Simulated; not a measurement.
Charge is removed step by step from the 3p3/2 level of Fr, starting from [Ne] 3s2 3p(1/2: 2, 3/2: 4) 3d10 4s2 4p6 4d10 4f14 5s2 5p6 5d10 6s2 6p6 7s1. All-electron calculation, Dirac Kohn-Sham, LDA (Slater exchange, Perdew-Wang correlation), spin-unpolarised, spherical densities, finite nucleus; Fermi nuclear charge, rms radius 5.6951 fm. Program: a radial shooting solver on a logarithmic mesh with Libxc functionals.

[
 {"removed (e)": "0", "E - E(0) (eV)": "0.000", "eigenvalue (eV)": "-3584.6", "E minus straight line (eV)": "0.000"},
 {"removed (e)": "0.25", "E - E(0) (eV)": "898.49", "eigenvalue (eV)": "-3603.4", "E minus straight line (eV)": "-7.119"},
 {"removed (e)": "0.5", "E - E(0) (eV)": "1801.7", "eigenvalue (eV)": "-3622.3", "E minus straight line (eV)": "-9.523"},
 {"removed (e)": "0.75", "E - E(0) (eV)": "2709.7", "eigenvalue (eV)": "-3641.5", "E minus straight line (eV)": "-7.164"},
 {"removed (e)": "1", "E - E(0) (eV)": "3622.4", "eigenvalue (eV)": "-3660.8", "E minus straight line (eV)": "0.000"}
]

Removing the whole electron costs 3622.4 eV by Delta-SCF, against 3584.6 eV from minus the eigenvalue at the starting occupation. Slater's transition state (half an electron removed) gives 3622.3 eV. Integrating minus the eigenvalue over the occupation (Janak's theorem) gives 3622.4 eV. The mean slope of the eigenvalue, de/dn, is 76.2 eV per electron.

Cost: 5 timed runs behind this took 0.16 to 0.17 s of wall time each (median 0.16 s), on one thread (processor not recorded).
